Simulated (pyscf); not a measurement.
Elementary routes open to H₃C–CH₂–O⁻ in the gas phase (singlet surface):
A. H₃C–CH⁻–OH (C–H broken; H–O formed)
B. H₂C⁻–CH₂–OH (C–H broken; H–O formed)

Single points on ωB97X-D3(BJ)/def2-SVPD structures (PySCF, gas phase). MP2 and CC: frozen core, UHF for open shells. ΔMP2 is the change of the MP2 total energy from the triple- to the quadruple-zeta basis.

Q: Rank the routes by free-energy barrier at 1200 K, lowest first, for CCSD(T)/def2-TZVPPD + ΔMP2(QZVPPD) energies (ideal gas, 1 atm, RRHO with modes under 100 cm⁻¹ raised to 100, one conformer, R ln 2 for chiral ones without a mode under 150 cm⁻¹).

A: B (34.6 kcal/mol), A (52.9 kcal/mol)

Route B is the fastest of these, ahead of the next by 18.4 kcal/mol. The most stable products are those of B (ΔG = +18.6 kcal/mol), so kinetics and thermodynamics agree. At 298 K B is still the fastest. B: On the reactant side the descent ends in a point that may be a rotor saddle (no frequency run), 3.6 kcal/mol over the lowest minimum found and 35.0 kcal/mol under the saddle at ωB97X-D3(BJ)/def2-TZVPD. Only these routes are compared; each barrier is that of the saddle found, and lower ones may exist. For the reactant and route B the CCSD(T) − MP2 part came from the unnamed code, without density fitting, on the same reference; for the saddle of A, CCSD(T) was density-fitted.
